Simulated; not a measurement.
Values are calculated unless marked as measured or tabulated.
Ionisation of Rf3+, [Rn] 5f14 7s1, to Rf4+, [Rn] 5f14, under several functionals. Scalar-relativistic Kohn-Sham, spin-polarised, spherical densities, finite nucleus; open shells are filled with parallel spins first (spin-orbit coupling, left out, can overturn this in heavy ions); a radial shooting solver on a logarithmic mesh with Libxc functionals.

functional         E(Rf3+) (hartree)  Exc (hartree)  IE (eV)  -e(HOMO) (eV)  <r> HOMO (bohr)  IE error (eV)
revPBE                   -38460.0368      -592.5376   32.060         28.295            2.702         +0.190
exchange-only PBE        -38452.6825      -585.0878   31.770         27.895            2.732         -0.100
BLYP                     -38460.7650      -593.1804   32.414         28.491            2.697         +0.544
r2SCAN                   -38464.0569      -591.7725   31.713         28.496            2.715         -0.157
MS2 meta-GGA             -38458.8456      -589.2584   32.086         28.429            2.695         +0.216

NIST Atomic Spectra Database: 31.87 eV (theoretical). Closest: exchange-only PBE. The Delta-SCF values span 0.70 eV, the total energies 11.37 hartree. The highest occupied level is 7s.

Time and hardware: 10 timed runs behind this needed 0.38 to 0.48 s of wall time each (median 0.45 s), on one thread (processor not recorded).
